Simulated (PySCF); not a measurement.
PySCF input file for TiBr4, SMILES [Br][Ti]([Br])([Br])[Br], multiplicity 1, B3LYP/def2-TZVP. Geometry: PBE0-D3(BJ)/def2-SVP. The multiplicity is an assumed one; other spin states were not compared. The isomer is the one that the SMILES or the coordinates give; other isomers of the formula were not compared.

```python
import numpy as np
from pyscf import gto, scf, dft, lo
from pyscf.data import radii
from pyscf.prop.polarizability import rks as pol

mol = gto.M(
    atom='''
    Ti    0.00000000    0.00000000    0.00000000
    Br    1.33167816    1.33167816   -1.33167816
    Br   -1.33167816    1.33167816    1.33167816
    Br   -1.33167816   -1.33167816   -1.33167816
    Br    1.33167816   -1.33167816    1.33167816
    ''',
    basis='def2-TZVP',
    charge=0,
    spin=0,
    symmetry=True,
    max_memory=1600,
    verbose=4,
)
mf = dft.RKS(mol, xc='b3lyp').density_fit(auxbasis='def2-universal-jkfit')
mf.grids.level = 3
mf.conv_tol = 1e-10
mf.max_cycle = 100
mf.kernel()
mf.analyze()

# [left out here: the lines that compute and print the populations, bond orders and multipoles]
```

It prints:

```
PySCF version 2.14.0

[INPUT] verbose = 4
[INPUT] num. atoms = 5
[INPUT] num. electrons = 162
[INPUT] charge = 0
[INPUT] spin (= nelec alpha-beta = 2S) = 0
[INPUT] symmetry True subgroup None
[INPUT] Mole.unit = angstrom
[INPUT] Symbol           X                Y                Z      unit          X                Y                Z       unit  Magmom
[INPUT]  1 Ti     0.000000000000   0.000000000000   0.000000000000 AA    0.000000000000   0.000000000000   0.000000000000 Bohr   0.0
[INPUT]  2 Br     1.331678160000   1.331678160000  -1.331678160000 AA    2.516507008465   2.516507008465  -2.516507008465 Bohr   0.0
[INPUT]  3 Br    -1.331678160000   1.331678160000   1.331678160000 AA   -2.516507008465   2.516507008465   2.516507008465 Bohr   0.0
[INPUT]  4 Br    -1.331678160000  -1.331678160000  -1.331678160000 AA   -2.516507008465  -2.516507008465  -2.516507008465 Bohr   0.0
[INPUT]  5 Br     1.331678160000  -1.331678160000   1.331678160000 AA    2.516507008465  -2.516507008465   2.516507008465 Bohr   0.0

nuclear repulsion = 1739.25851795455
point group symmetry = Td, use subgroup D2
symmetry origin: [0. 0. 0.]
symmetry axis x: [ 1.00000000e+00 -9.61481343e-17  2.88444403e-16]
symmetry axis y: [9.61481343e-17 1.00000000e+00 9.61481343e-17]
symmetry axis z: [-2.88444403e-16 -9.61481343e-17  1.00000000e+00]
num. orbitals of irrep A = 63
num. orbitals of irrep B1 = 58
num. orbitals of irrep B2 = 58
num. orbitals of irrep B3 = 58
number of shells = 79
number of NR pGTOs = 504
number of NR cGTOs = 237
basis = def2-TZVP
ecp = {}


[settings echo left out]
init E= -11142.7014647575
HOMO (B2) = -0.333980734848919  LUMO (A) = -0.154811416325223  gap/eV = 4.87545
cycle= 1 E= -11146.3776430649  delta_E= -3.68  |g|= 0.807  |ddm|= 2.73
HOMO (B1) = -0.309741427305307  LUMO (A) = -0.287980599136948  gap/eV = 0.59214
cycle= 2 E= -11139.2606306979  delta_E= 7.12  |g|= 7.19  |ddm|= 2.58
HOMO (B2) = -0.305112461812138  LUMO (A) = -0.176326543221362  gap/eV = 3.50444
cycle= 3 E= -11146.3927993466  delta_E= -7.13  |g|= 0.736  |ddm|= 1.99
HOMO (B2) = -0.308949668447713  LUMO (A) = -0.138663234220689  gap/eV = 4.63373
cycle= 4 E= -11146.4851242111  delta_E= -0.0923  |g|= 0.0412  |ddm|= 0.348
HOMO (B2) = -0.312656279538285  LUMO (A) = -0.14606558966727  gap/eV = 4.53316
cycle= 5 E= -11146.4848550332  delta_E= 0.000269  |g|= 0.055  |ddm|= 0.054
HOMO (B3) = -0.312299615362449  LUMO (A) = -0.142047281666798  gap/eV = 4.63280
cycle= 6 E= -11146.4855402303  delta_E= -0.000685  |g|= 0.0114  |ddm|= 0.0346
HOMO (B3) = -0.311942410812057  LUMO (A) = -0.1423361089103  gap/eV = 4.61522
cycle= 7 E= -11146.4855651855  delta_E= -2.5e-05  |g|= 0.000862  |ddm|= 0.00591
HOMO (B3) = -0.311942741317017  LUMO (A) = -0.142321236547974  gap/eV = 4.61564
cycle= 8 E= -11146.4855654087  delta_E= -2.23e-07  |g|= 0.000228  |ddm|= 0.000815
HOMO (B3) = -0.311945540662888  LUMO (A) = -0.142331884888706  gap/eV = 4.61542
cycle= 9 E= -11146.4855654226  delta_E= -1.38e-08  |g|= 6.48e-05  |ddm|= 0.000227
HOMO (B2) = -0.311945200527941  LUMO (A) = -0.142325667895413  gap/eV = 4.61558
cycle= 10 E= -11146.4855654236  delta_E= -9.88e-10  |g|= 1.1e-05  |ddm|= 4.15e-05
HOMO (B2) = -0.311945496953836  LUMO (A) = -0.142326488001582  gap/eV = 4.61557
cycle= 11 E= -11146.4855654236  delta_E= -5.28e-11  |g|= 1.72e-06  |ddm|= 5.81e-06
HOMO (B2) = -0.311945401551077  LUMO (A) = -0.142326949993527  gap/eV = 4.61555
Extra cycle  E= -11146.4855654235  delta_E= 9.28e-11  |g|= 8.4e-06  |ddm|= 5.4e-06
converged SCF energy = -11146.4855654235
**** SCF Summaries ****
Total Energy =                      -11146.485565423539811
Nuclear Repulsion Energy =            1739.258517954549689
One-electron Energy =               -18965.886140142149088
Two-electron Energy =                 6080.142056764058907
Two-electron Coulomb Energy =         6487.690202096776375
DFT Exchange-Correlation Energy =     -407.548145332717468
HOMO-LUMO gap [eV] =                     4.615553161447157
Wave-function symmetry = A
occupancy for each irrep:      A   B1   B2   B3
                              21   20   20   20
**** MO energy ****
MO #1 (A #1), energy= -482.876901349862 occ= 2
MO #2 (B1 #1), energy= -482.876901035024 occ= 2
MO #3 (B2 #1), energy= -482.876901035024 occ= 2
MO #4 (B3 #1), energy= -482.876901035024 occ= 2
MO #5 (A #2), energy= -178.977334984329 occ= 2
MO #6 (A #3), energy= -62.5253740134177 occ= 2
MO #7 (B1 #2), energy= -62.5253731082581 occ= 2
MO #8 (B2 #2), energy= -62.525373108258 occ= 2
MO #9 (B3 #2), energy= -62.525373108258 occ= 2
MO #10 (B1 #3), energy= -56.3395075280166 occ= 2
MO #11 (B2 #3), energy= -56.3395075280166 occ= 2
MO #12 (B3 #3), energy= -56.3395075280166 occ= 2
MO #13 (A #4), energy= -56.3395036608189 occ= 2
MO #14 (A #5), energy= -56.338926222306 occ= 2
MO #15 (A #6), energy= -56.3389262223057 occ= 2
MO #16 (B1 #4), energy= -56.3389171179073 occ= 2
MO #17 (B2 #4), energy= -56.3389171179073 occ= 2
MO #18 (B3 #4), energy= -56.3389171179073 occ= 2
[...]
pop of  0 Ti 6dyz         0.00090
pop of  0 Ti 6dz^2        0.00114
pop of  0 Ti 6dxz         0.00090
pop of  0 Ti 6dx2-y2      0.00114
pop of  0 Ti 4f-3         0.00078
pop of  0 Ti 4f-2         0.00075
pop of  0 Ti 4f-1         0.00080
pop of  0 Ti 4f+0         0.00073
pop of  0 Ti 4f+1         0.00080
pop of  0 Ti 4f+2         0.00084
pop of  0 Ti 4f+3         0.00078
pop of  1 Br 1s           1.99997
pop of  1 Br 2s           1.99928
pop of  1 Br 3s           1.99892
pop of  1 Br 4s           1.93567
pop of  1 Br 5s           0.00144
pop of  1 Br 6s           0.00180
pop of  1 Br 2px          1.99998
pop of  1 Br 2py          1.99998
pop of  1 Br 2pz          1.99998
pop of  1 Br 3px          1.99974
pop of  1 Br 3py          1.99974
pop of  1 Br 3pz          1.99974
pop of  1 Br 4px          1.76939
pop of  1 Br 4py          1.76939
pop of  1 Br 4pz          1.76939
pop of  1 Br 5px          0.00058
pop of  1 Br 5py          0.00058
pop of  1 Br 5pz          0.00058
pop of  1 Br 6px          0.00022
pop of  1 Br 6py          0.00022
pop of  1 Br 6pz          0.00022
pop of  1 Br 3dxy         1.99992
pop of  1 Br 3dyz         1.99992
pop of  1 Br 3dz^2        1.99992
pop of  1 Br 3dxz         1.99992
pop of  1 Br 3dx2-y2      1.99992
pop of  1 Br 4dxy         0.00349
pop of  1 Br 4dyz         0.00349
pop of  1 Br 4dz^2        0.00242
pop of  1 Br 4dxz         0.00349
pop of  1 Br 4dx2-y2      0.00242
pop of  1 Br 5dxy         0.00026
pop of  1 Br 5dyz         0.00026
pop of  1 Br 5dz^2        0.00041
pop of  1 Br 5dxz         0.00026
pop of  1 Br 5dx2-y2      0.00041
pop of  1 Br 6dxy         0.00001
pop of  1 Br 6dyz         0.00001
pop of  1 Br 6dz^2        0.00002
pop of  1 Br 6dxz         0.00001
pop of  1 Br 6dx2-y2      0.00002
pop of  1 Br 4f-3         0.00014
pop of  1 Br 4f-2         0.00029
pop of  1 Br 4f-1         0.00016
pop of  1 Br 4f+0         0.00011
pop of  1 Br 4f+1         0.00016
pop of  1 Br 4f+2         0.00018
pop of  1 Br 4f+3         0.00014
pop of  2 Br 1s           1.99997
pop of  2 Br 2s           1.99928
pop of  2 Br 3s           1.99892
pop of  2 Br 4s           1.93567
pop of  2 Br 5s           0.00144
pop of  2 Br 6s           0.00180
pop of  2 Br 2px          1.99998
pop of  2 Br 2py          1.99998
pop of  2 Br 2pz          1.99998
pop of  2 Br 3px          1.99974
pop of  2 Br 3py          1.99974
pop of  2 Br 3pz          1.99974
pop of  2 Br 4px          1.76939
pop of  2 Br 4py          1.76939
pop of  2 Br 4pz          1.76939
pop of  2 Br 5px          0.00058
pop of  2 Br 5py          0.00058
pop of  2 Br 5pz          0.00058
pop of  2 Br 6px          0.00022
pop of  2 Br 6py          0.00022
pop of  2 Br 6pz          0.00022
pop of  2 Br 3dxy         1.99992
pop of  2 Br 3dyz         1.99992
pop of  2 Br 3dz^2        1.99992
pop of  2 Br 3dxz         1.99992
pop of  2 Br 3dx2-y2      1.99992
pop of  2 Br 4dxy         0.00349
pop of  2 Br 4dyz         0.00349
pop of  2 Br 4dz^2        0.00242
pop of  2 Br 4dxz         0.00349
pop of  2 Br 4dx2-y2      0.00242
pop of  2 Br 5dxy         0.00026
pop of  2 Br 5dyz         0.00026
pop of  2 Br 5dz^2        0.00041
pop of  2 Br 5dxz         0.00026
pop of  2 Br 5dx2-y2      0.00041
pop of  2 Br 6dxy         0.00001
pop of  2 Br 6dyz         0.00001
pop of  2 Br 6dz^2        0.00002
pop of  2 Br 6dxz         0.00001
pop of  2 Br 6dx2-y2      0.00002
pop of  2 Br 4f-3         0.00014
pop of  2 Br 4f-2         0.00029
pop of  2 Br 4f-1         0.00016
pop of  2 Br 4f+0         0.00011
pop of  2 Br 4f+1         0.00016
pop of  2 Br 4f+2         0.00018
pop of  2 Br 4f+3         0.00014
pop of  3 Br 1s           1.99997
pop of  3 Br 2s           1.99928
pop of  3 Br 3s           1.99892
pop of  3 Br 4s           1.93567
pop of  3 Br 5s           0.00144
pop of  3 Br 6s           0.00180
pop of  3 Br 2px          1.99998
pop of  3 Br 2py          1.99998
pop of  3 Br 2pz          1.99998
pop of  3 Br 3px          1.99974
pop of  3 Br 3py          1.99974
pop of  3 Br 3pz          1.99974
pop of  3 Br 4px          1.76939
pop of  3 Br 4py          1.76939
pop of  3 Br 4pz          1.76939
pop of  3 Br 5px          0.00058
pop of  3 Br 5py          0.00058
pop of  3 Br 5pz          0.00058
pop of  3 Br 6px          0.00022
pop of  3 Br 6py          0.00022
pop of  3 Br 6pz          0.00022
pop of  3 Br 3dxy         1.99992
pop of  3 Br 3dyz         1.99992
pop of  3 Br 3dz^2        1.99992
pop of  3 Br 3dxz         1.99992
pop of  3 Br 3dx2-y2      1.99992
pop of  3 Br 4dxy         0.00349
pop of  3 Br 4dyz         0.00349
pop of  3 Br 4dz^2        0.00242
pop of  3 Br 4dxz         0.00349
pop of  3 Br 4dx2-y2      0.00242
pop of  3 Br 5dxy         0.00026
pop of  3 Br 5dyz         0.00026
pop of  3 Br 5dz^2        0.00041
pop of  3 Br 5dxz         0.00026
pop of  3 Br 5dx2-y2      0.00041
pop of  3 Br 6dxy         0.00001
pop of  3 Br 6dyz         0.00001
pop of  3 Br 6dz^2        0.00002
pop of  3 Br 6dxz         0.00001
pop of  3 Br 6dx2-y2      0.00002
pop of  3 Br 4f-3         0.00014
pop of  3 Br 4f-2         0.00029
pop of  3 Br 4f-1         0.00016
pop of  3 Br 4f+0         0.00011
pop of  3 Br 4f+1         0.00016
pop of  3 Br 4f+2         0.00018
pop of  3 Br 4f+3         0.00014
pop of  4 Br 1s           1.99997
pop of  4 Br 2s           1.99928
pop of  4 Br 3s           1.99892
pop of  4 Br 4s           1.93567
pop of  4 Br 5s           0.00144
pop of  4 Br 6s           0.00180
pop of  4 Br 2px          1.99998
pop of  4 Br 2py          1.99998
pop of  4 Br 2pz          1.99998
pop of  4 Br 3px          1.99974
pop of  4 Br 3py          1.99974
pop of  4 Br 3pz          1.99974
pop of  4 Br 4px          1.76939
pop of  4 Br 4py          1.76939
pop of  4 Br 4pz          1.76939
pop of  4 Br 5px          0.00058
pop of  4 Br 5py          0.00058
pop of  4 Br 5pz          0.00058
pop of  4 Br 6px          0.00022
pop of  4 Br 6py          0.00022
pop of  4 Br 6pz          0.00022
pop of  4 Br 3dxy         1.99992
pop of  4 Br 3dyz         1.99992
pop of  4 Br 3dz^2        1.99992
pop of  4 Br 3dxz         1.99992
pop of  4 Br 3dx2-y2      1.99992
pop of  4 Br 4dxy         0.00349
pop of  4 Br 4dyz         0.00349
pop of  4 Br 4dz^2        0.00242
pop of  4 Br 4dxz         0.00349
pop of  4 Br 4dx2-y2      0.00242
pop of  4 Br 5dxy         0.00026
pop of  4 Br 5dyz         0.00026
pop of  4 Br 5dz^2        0.00041
pop of  4 Br 5dxz         0.00026
pop of  4 Br 5dx2-y2      0.00041
pop of  4 Br 6dxy         0.00001
pop of  4 Br 6dyz         0.00001
pop of  4 Br 6dz^2        0.00002
pop of  4 Br 6dxz         0.00001
pop of  4 Br 6dx2-y2      0.00002
pop of  4 Br 4f-3         0.00014
pop of  4 Br 4f-2         0.00029
pop of  4 Br 4f-1         0.00016
pop of  4 Br 4f+0         0.00011
pop of  4 Br 4f+1         0.00016
pop of  4 Br 4f+2         0.00018
pop of  4 Br 4f+3         0.00014
 [note: PySCF takes these on meta-Lowdin orbitals]
 ** Mulliken atomic charges  **
charge of    0Ti =      1.05817
charge of    1Br =     -0.26454
charge of    2Br =     -0.26454
charge of    3Br =     -0.26454
charge of    4Br =     -0.26454
Dipole moment(X, Y, Z, Debye): -0.00000, -0.00000, -0.00000
Mulliken charges [ 0.9541 -0.2385 -0.2385 -0.2385 -0.2385] spin [0. 0. 0. 0. 0.]
lowdin charges [-1.0186  0.2546  0.2546  0.2546  0.2546] spin [0. 0. 0. 0. 0.]
meta_lowdin charges [ 1.0582 -0.2645 -0.2645 -0.2645 -0.2645] spin [0. 0. 0. 0. 0.]
IAO charges [ 1.0191 -0.2548 -0.2548 -0.2548 -0.2548] spin [0. 0. 0. 0. 0.]
bond order Ti1-Br2: Mayer 1.223, Wiberg (Lowdin) 1.971
bond order Ti1-Br3: Mayer 1.223, Wiberg (Lowdin) 1.971
bond order Ti1-Br4: Mayer 1.223, Wiberg (Lowdin) 1.971
bond order Ti1-Br5: Mayer 1.223, Wiberg (Lowdin) 1.971
dipole / D [0. 0. 0.] traceless quadrupole (Buckingham) / D A [[-0.  0. -0.]
 [ 0. -0.  0.]
 [-0.  0.  0.]]
ESP charges [ 0.0659 -0.0165 -0.0165 -0.0165 -0.0165]
Isotropic polarizability 121.05886852
Polarizability anisotropy 1.59318812474e-10
```

The calculation finished and met its thresholds.
